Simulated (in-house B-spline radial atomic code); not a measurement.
No. Computed with a B-spline radial atomic code. Model: all-electron spherical atom, spin shells full or empty, radial basis limit, no spin-orbit coupling, Breit or QED, empty-state partial waves extrapolated as (l+1/2)^-4, RPA, G0W0 and static COHSEX of the highest shell as one setting changes (uncorrelated shells keep exact exchange).

Without the two-electron picture change, core correlation of heavy ions comes too large.

Given: element No; charge 0; filled core Rn; hamiltonian one-electron scalar X2C; mean-field start PBE; highest l of empty states 9; nuclear rms radius 5.8989 fm; highest mean-field shell 7s.

Shell: 5f 7 7, 7s 1 1 (electrons up and down).

| lowest nl shells left uncorrelated | RPA correlation energy (hartree) | G0W0 level (eV) | G0W0 minus most complete (meV) | COHSEX level (eV) | removal by RPA minus most complete (meV) |
| --- | --- | --- | --- | --- | --- |
| 0 | -9.9714 | -6.6363 | 0 | -8.5551 | 0 |
| 1 | ? | ? | ? | ? | ? |
| 2 | -9.3812 | -6.6364 | -0.1 | -8.5554 | 0.1 |
| 3 | -8.7029 | -6.6362 | 0.1 | -8.5549 | 0 |
| 4 | ? | ? | ? | ? | ? |
| 5 | -7.8379 | -6.6365 | -0.2 | -8.5564 | 0.3 |
| 6 | -6.727 | -6.6353 | 1 | -8.5538 | -0.7 |
| 7 | -6.5355 | -6.6373 | -1 | -8.5596 | 1.3 |
| 8 | -5.9517 | -6.6371 | -0.9 | -8.5605 | 1.2 |
| 9 | -4.9246 | -6.6338 | 2.5 | -8.5543 | -0.4 |
| 10 | -3.4469 | -6.6222 | 14.1 | -8.5329 | -9.1 |
| 11 | -3.2953 | -6.6265 | 9.8 | -8.5452 | -4.7 |
| 12 | -2.8032 | -6.6267 | 9.5 | -8.5521 | -4.1 |
| 13 | -1.8974 | -6.6145 | 21.8 | -8.529 | -23.1 |
| 14 | -1.7112 | -6.6325 | 3.8 | -8.5799 | -16.8 |
| 15 | -1.0504 | -6.5085 | 127.8 | -8.4875 | -143.8 |
| 16 | -0.054416 | -6.1273 | 509 | -7.6779 | -622.3 |

**Question.** What follows for lowest nl shells left uncorrelated = 1?

**Answer.** RPA correlation energy -9.6205 hartree; G0W0 level -6.6363 eV; G0W0 minus most complete 0 meV; COHSEX level -8.555 eV; removal by RPA minus most complete 0 meV.

**Question.** What follows for lowest nl shells left uncorrelated = 4?

**Answer.** RPA correlation energy -8.4938 hartree; G0W0 level -6.6367 eV; G0W0 minus most complete -0.5 meV; COHSEX level -8.5565 eV; removal by RPA minus most complete 0.5 meV.

Time and hardware: 17 timed runs behind this needed 2.8 to 27 s of wall time each (median 14 s), on one thread of Arm Neoverse V1. The hosts were shared with other jobs, which can slow a run.
